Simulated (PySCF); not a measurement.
Cl₄OW (SMILES [O]=[W]([Cl])([Cl])([Cl])[Cl]), singlet, at a GFN2-xTB geometry (such geometries of metal compounds can be far from the true shape) (core potentials on W).

The PySCF input:
```python
from pyscf import gto, scf, dft

mol = gto.M(
    atom='''
W     0.164612   -0.050511   -0.090041
O     1.580337   -0.484924   -0.864423
Cl    0.482221   -0.520465    2.103491
Cl   -1.212340    0.744500   -1.704126
Cl   -1.153044   -1.893450   -0.115885
Cl    0.422926    2.117486    0.515249
''',
    basis='def2-sv(p)',
    ecp={'W': 'def2-sv(p)'},
    charge=0,
    spin=0,
    verbose=4,
)

mf = dft.RKS(mol)
mf.xc = 'lda,vwn'
mf.kernel()
```

Estimate the total energy that SVWN5/def2-SV(P) (PySCF) returns for this input.

-1976.1603 Eh

Estimate the HOMO-LUMO gap that SVWN5/def2-SV(P) returns for this input.

1.92 eV

Predict the nuclear repulsion energy from SVWN5/def2-SV(P).

617.6353 Eh
